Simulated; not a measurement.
Consider the silylene formation by 1,1-elimination: `C[Si](Cl)(Cl)I` → `ClI` + `C[Si]Cl`.

Calculated with an electronic-structure code (gas phase, PBE0-D4/def2-TZVP geometries, no zero-point term in ΔE). CCSD(T)/CBS adds triple-zeta CCSD(T) − MP2 to the extrapolated MP2 energy (def2 sets, frozen cores). DFT in def2-TZVPP. B3LYP here is the variant with VWN-RPA as its local correlation; programs differ in this. HSE06 is defined as in plane-wave codes. Elements past krypton have def2 core potentials. For I outer-core shells are correlated without core-valence functions, which leaves a few kJ/mol of doubt a bond.

`C[Si](Cl)(Cl)I`:

Cartesian coordinates in Å:
```
C 0.048 1.067 0.022
Si -0.050 -0.772 -0.084
Cl -1.908 -1.343 -0.713
Cl 1.316 -1.473 -1.431
I 0.390 -1.789 2.079
H -0.152 1.502 -0.960
H 1.045 1.368 0.351
H -0.689 1.439 0.736
```

`ClI`:

Cartesian coordinates in Å:
```
Cl 0.788 0.368 0.761
I -0.788 -0.368 -0.761
```

`C[Si]Cl`:

```xyz
6

C     0.390   -0.449   -0.090
Si   -0.439    0.610    1.235
Cl   -1.602    1.810   -0.024
H    -0.368   -0.978   -0.680
H     1.073   -1.180    0.349
H     0.946    0.186   -0.789
```

(1) Is it downhill or uphill in electronic energy at CCSD(T)/CBS, and by how much? (Best estimate.)

(2) What do these levels give: revPBE-D4, BLYP-D4, B97M-V, PBE0-D4, HSE06-D4, CAM-B3LYP-D4, ωB97X-V, ωB97M-V, B3LYP, LC-ωPBE, RPA@PBE/def2-TZVPP, HF/def2-SVP? (Estimate.)

Largest T1 diagnostic among the species: 0.012.

Answers

(1) The program gave: Uphill: ΔE = +452.7 kJ/mol.

(2) The program gave: revPBE-D4 432.7, BLYP-D4 409.0, B97M-V 445.1, PBE0-D4 461.0, HSE06-D4 460.5, CAM-B3LYP-D4 444.4, ωB97X-V 459.6, ωB97M-V 445.5, B3LYP 408.4, LC-ωPBE 467.2, RPA@PBE/def2-TZVPP 417.4, HF/def2-SVP 442.0 kJ/mol.

From PBE to PBE0 (25 % exact exchange), in def2-TZVPP and without D4, ΔE moves by +26.2 kJ/mol. The D4 term adds +24.4 kJ/mol with B3LYP and +13.3 kJ/mol with PBE0; it sums over pairs of atoms, weighted by their polarisabilities, and B3LYP, whose exchange is more repulsive, gets the larger term. At CCSD(T), def2-SVP lies −11.5 kJ/mol from the extrapolated value and def2-TZVPP −3.6 kJ/mol.

Wall times of runs on species here (2 to 8 atoms): LC-wPBE/def2-TZVPP single point, 1.1 s on 2 threads; PBE-D4/def2-TZVPP single point (3 runs), 1 to 3.7 s each on 2 to 4 threads; PBE0-D4/def2-TZVPP single point (3 runs), 1 to 4.4 s each on 2 to 4 threads; B97M-V/def2-TZVPP single point (3 runs), 2.3 to 10 s each on 2 to 4 threads; wB97M-V/def2-TZVPP single point (3 runs), 3.2 to 12 s each on 2 to 4 threads; PBE0-D4/def2-TZVP vibrational analysis (3 runs), 7 to 96 s each on 2 to 4 threads. They ran on AMD EPYC 7R13 or Intel Xeon Platinum 8581C (where recorded). Some hosts were shared with other jobs. The program was a development build.
